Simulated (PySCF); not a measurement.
C₄H₆O, singlet, at a GFN2-xTB geometry.

PySCF was given this input:
```python
from pyscf import gto, scf, mp

mol = gto.Mole()
mol.atom = '''
    C    -2.223447   -0.147909    0.255516
    C    -1.147013    0.176059   -0.435624
    C     0.118357    0.703991    0.173239
    C     1.150835   -0.393135    0.211243
    O     2.232542   -0.348319   -0.298531
    H    -2.271114   -0.028012    1.325714
    H    -3.107546   -0.536397   -0.219758
    H    -1.120343    0.044485   -1.508636
    H    -0.069501    1.017119    1.203014
    H     0.507232    1.545411   -0.402643
    H     0.808544   -1.290095    0.764308
'''
mol.basis = 'cc-pvdz'
mol.charge = 0
mol.spin = 0
mol.verbose = 4
mol.max_memory = 1800
mol.build()

mf = scf.RHF(mol)
mf.kernel()

pt = mp.MP2(mf, frozen=5)
pt.kernel()
print('E(MP2) = %.10f' % pt.e_tot)
```

Q: What does this run give for the MP2 correlation energy, number of basis functions, SCF-reference Mulliken (on the basis functions themselves) charges in atom order, SCF-reference HOMO energy?

A: 
| Item | Result |
|---|---|
| MP2 correlation energy | -0.7141 Eh |
| number of basis functions | 100 |
| SCF-reference Mulliken (on the basis functions themselves) charges in atom order | C1 0.00, C2 -0.18, C3 -0.02, C4 0.25, O5 -0.30, H6 0.04, H7 0.05, H8 0.04, H9 0.05, H10 0.06, H11 0.01 |
| SCF-reference HOMO energy | -10.31 eV |
